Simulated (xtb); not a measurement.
C2H10Al2, singlet, at a GFN2-xTB geometry (such geometries of metal compounds can be far from the true shape); GFN2-xTB with ALPB(water) (xtb 6.7.1).

Starting point, a job that works:

Input for xtb:
```
$ xtb mol.xyz --gfn 2 --chrg 0 --uhf 0 --alpb water --json

# file mol.xyz
14

Al     1.28736537    -0.01642584     0.22825477
Al    -1.29083694     0.01525372     0.20781473
C      0.02296813     1.65687461    -0.32912975
H      0.89539828     2.29703449    -0.10511443
H     -0.83691170     2.31832018    -0.11884823
H      0.03035899     1.54625732    -1.43281829
H      1.69750573    -0.02562045     1.72313156
H      2.40877121    -0.02718069    -0.84858799
C     -0.01765425    -1.65508046    -0.33835543
H     -0.89351296    -2.29639794    -0.13170284
H      0.83879701    -2.31768363    -0.11796905
H     -0.00747711    -1.53853160    -1.44141118
H     -1.72472561     0.01643009     1.69600003
H     -2.39495672     0.03184494    -0.88667205
```

It converges to -11.50761 Eh.

Edit:
```diff
-$ xtb mol.xyz --gfn 2 --chrg 0 --uhf 0 --alpb water --json
+$ xtb mol.xyz --gfn 2 --chrg 0 --uhf 1 --alpb water --json
```

Predict the outcome of the edited job.

--uhf was given the multiplicity, not the number of unpaired electrons. The program accepts it and gives the same energy as the correct input, -11.50761 Eh, so here the slip does no harm.

Edit:
```diff
 14
-
```

Predict the outcome of the edited job.

The XYZ file lacks its comment line. The program stops before any SCF cycle: `-1- Error: Atom number missmatch in xyz file`.

Edit:
```diff
-$ xtb mol.xyz --gfn 2 --chrg 0 --uhf 0 --alpb water --json
+$ xtb mol.xyz --gfn 3 --chrg 0 --uhf 0 --alpb water --json
```

What does the program do after this edit?

--gfn 3 names no method. The program accepts it and gives the same energy as the correct input, -11.50761 Eh, so here the slip does no harm.

Edit:
```diff
-H     -0.83691170     2.31832018    -0.11884823
+Hh    -0.83691170    2.31832018   -0.11884823
```

What happens when this is run?

The element symbol of atom 5 was typed as Hh. The program stops before any SCF cycle: `-1- Error: Cannot map symbol to atomic number`.
